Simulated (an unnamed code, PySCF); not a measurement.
Energy difference 2 R1 + R2 → P1, each structure at its B3LYP-D3(BJ)/def2-TZVP stationary point, reached from a drawn start (curvature not checked).
R1: H2O (SMILES O), charge 0, multiplicity 1.
R2: SiF4 (SMILES F[Si](F)(F)F), charge 0, multiplicity 1.
P1, F4H4O2Si (SMILES F[Si](F)(F)F.O.O) (charge 0, multiplicity 1):
```xyz
11

F     -0.635    -2.123     0.162
Si    -1.549    -0.873    -0.092
F     -1.166     0.317     0.857
F     -3.026    -1.292     0.247
F     -1.519    -0.434    -1.598
O      1.205    -0.141    -0.766
H      1.822    -0.871    -0.643
H      1.306     0.149    -1.680
O      1.505     1.976     1.249
H      1.409     1.287     0.575
H      0.649     2.004     1.688
```

P less R. No zero-point or thermal terms. One arrangement of each flexible species, with no search for the lowest. No counterpoise correction.

Correlated levels freeze the cores. CBS: X⁻³ extrapolation of the correlation energy, Hartree–Fock from the larger set.

Run with the unnamed code (Gaussian orbitals); PySCF for the D3/D4 terms. All values are computed, each at the level named.

The comparison value is -8.99 kcal/mol (MP2/CBS(aug-cc-pV(T+d)Z, aug-cc-pV(Q+d)Z) + ΔCCSD(T)/aug-cc-pV(D+d)Z). It is a level with limits of its own, not the exact answer.

Q: Order these levels by how close they come to the comparison value for the reaction energy, closest first: r2SCAN/def2-TZVPPD, revPBE/def2-TZVPPD, BHLYP-D3(BJ)/def2-TZVPPD, BLYP/def2-TZVPPD, B2PLYP-D3(BJ)/def2-TZVPPD. Give each level's value less the comparison value.

A: r2SCAN/def2-TZVPPD (-0.14 kcal/mol), B2PLYP-D3(BJ)/def2-TZVPPD (0.30 kcal/mol), BHLYP-D3(BJ)/def2-TZVPPD (-0.82 kcal/mol), BLYP/def2-TZVPPD (4.62 kcal/mol), revPBE/def2-TZVPPD (6.17 kcal/mol)

The unnamed code is a first-principles code.
